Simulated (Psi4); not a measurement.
Input for Psi4:
```
memory 2 GB

molecule mol {
-1 1
C     0.018388    1.092612    0.317932
C     0.043221   -1.098873    0.292968
C     0.863642    0.014546   -0.417822
C    -0.646975   -0.002427   -0.430534
H    -0.115419    1.126840    1.415201
H    -0.006769    2.101571   -0.114359
H    -0.089492   -1.161107    1.389138
H     0.040819   -2.098035   -0.162198
H    -1.498802   -0.004419   -1.103040
}

set {
  basis aug-cc-pvdz
  reference rhf
  freeze_core true
  mp2_type conv
  scf_type pk
  puream true
  d_convergence 1e-8
}

energy('mp2')
print_variables()
```

**Question.** Predict the number of basis functions from MP2/aug-cc-pVDZ (Psi4).

**Answer.** 137

**Question.** What is the nuclear repulsion energy at this geometry?

**Answer.** 107.5786 Eh

This follows from the nuclear charges and positions alone, whatever the method or basis.

**Question.** Roughly what does it cost on one core?

**Answer.** about 50 core-seconds (a rough figure).
